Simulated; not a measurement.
V(OEt)2(OMe)2 (C6H16O4V). Total charge 0; doublet. Geometry PBE-D4/def2-SVP.

```
atom   x (Å)   y (Å)   z (Å)
  C1   1.414   1.998   0.955
  C2   0.325   2.374   1.956
  C3   0.300  -1.070  -2.565
  C4   1.823  -1.053  -2.612
  C5  -3.133   0.398  -0.230
  C6   0.125  -2.161   2.027
  O7   1.140   0.807   0.240
  O8  -0.184  -1.347  -1.259
  O9  -1.792   0.819  -0.326
 O10  -0.613  -1.040   1.595
 V11  -0.350  -0.160   0.064
 H12   2.389   1.864   1.480
 H13   1.561   2.825   0.220
 H14   0.597   3.300   2.501
 H15  -0.642   2.544   1.438
 H16   0.177   1.562   2.698
 H17  -0.106  -1.853  -3.246
 H18  -0.111  -0.094  -2.924
 H19   2.183  -0.846  -3.641
 H20   2.219  -0.270  -1.933
 H21   2.233  -2.032  -2.290
 H22  -3.307  -0.227   0.678
 H23  -3.432  -0.198  -1.124
 H24  -3.800   1.287  -0.172
 H25   0.361  -2.853   1.185
 H26  -0.464  -2.724   2.784
 H27   1.085  -1.850   2.502
```

B3LYP takes the VWN-RPA correlation. Single mean-field runs in def2-TZVP are fitted with def2-universal-jkfit. Another isomer (doublet) lies 0.03 eV lower at PBE0-D4/def2-TZVP; other spin states weren't run for this one.

Q: Estimate the α-spin orbital energies around the gap (eV) with PBE-D4/def2-SVP, PBE-D4/def2-TZVP, r2SCAN-D4/def2-TZVP, B3LYP-D4/def2-TZVP, PBE0-D4/def2-TZVP.

A: 
```
orbital  PBE-D4/def2-SVP  PBE-D4/def2-TZVP  r2SCAN-D4/def2-TZVP  B3LYP-D4/def2-TZVP  PBE0-D4/def2-TZVP
 HOMO−5            -6.98             -7.13                -7.45               -8.44              -8.67
 HOMO−4            -6.52             -6.68                -6.99               -7.97              -8.21
 HOMO−3            -6.44             -6.61                -6.92               -7.90              -8.13
 HOMO−2            -6.09             -6.25                -6.55               -7.51              -7.73
 HOMO−1            -6.02             -6.20                -6.50               -7.46              -7.67
   HOMO            -3.56             -3.68                -4.30               -5.93              -6.39
   LUMO            -2.53             -2.65                -2.76               -2.11              -1.87
 LUMO+1            -1.54             -1.68                -1.70               -1.10              -0.84
 LUMO+2            -1.48             -1.62                -1.65               -1.04              -0.79
 LUMO+3            -1.14             -1.27                -1.07               -0.59              -0.34
 LUMO+4             0.03             -0.05                 0.55                0.42               0.69
 LUMO+5             1.45              0.82                 1.57                1.29               1.62
 β HOMO            -6.05             -6.22                -6.54               -7.50              -7.73
 β LUMO            -2.00             -2.12                -1.98               -1.48              -1.17
```

Wall times with 27 atoms in the input: PBE0-D4/def2-TZVP single point, 3.5 s; PBE-D4/def2-TZVP single point, 3.9 s; PBE-D4/def2-SVP single point, 4.5 s; r2SCAN-D4/def2-TZVP single point, 4.8 s; B3LYP-D4/def2-TZVP single point, 4.9 s. They ran on one NVIDIA H100 GPU, with 2 threads of AMD EPYC 7R13. Launch command: `dft run in.yaml --threads 2 --pin off --events-out ev --progress --plain --max-ram 22528MiB --backend cuda --devices 0, --max-vram 18GiB`. Each time covers all that its run computed. The hosts and some GPUs were shared with other jobs. The program was a development build.
